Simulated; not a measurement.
Program: an electronic-structure code.

Input:

```yaml
crystal:
  periodic: [false, false, false]
  atoms:
    - { symbol: Zr, position_ang: [-0.051039, -0.088377, 0.007236] }
    - { symbol: F, position_ang: [0.013259, -0.020366, 1.918834] }
    - { symbol: F, position_ang: [1.720401, 0.122245, -0.685894] }
    - { symbol: O, position_ang: [-1.17694, 1.305304, -0.655103] }
    - { symbol: H, position_ang: [-1.743052, 2.004268, -0.989666] }
    - { symbol: F, position_ang: [-0.735929, -1.791274, -0.535008] }
basis:
  gaussian: { orbitals: def2-SVP }
hamiltonian:
  xc: b3lyp
md:
  timestep: 0.5
  n_steps: 25
  ensemble: nvt_langevin
  temperature: 400.0
  initial_velocities: maxwell_boltzmann
  seed: 671000
  temperature_schedule: [{ n_steps: 500, end_temperature: 100.0 }]
```

Launched with:

```bash
$ dft run input.yaml --threads 1 --pin off --max-ram 2048MiB --backend cpu --events-out ev --progress --plain --runs-dir out
```

Task: Does this input run?

Result: The program refused the input.

```
Error: invalid value for `md.temperature_schedule`: takes 500 steps (the sum of its n_steps), more than the run's md.n_steps: 25 — raise that, or shorten the schedule
```

Run time: the B3LYP/def2-SVP dynamics run behind this (6 atoms in its input) lasted 0.02 s of wall time on one thread of Arm Neoverse V2. The host was shared, so the time is rough. The program was a development build.
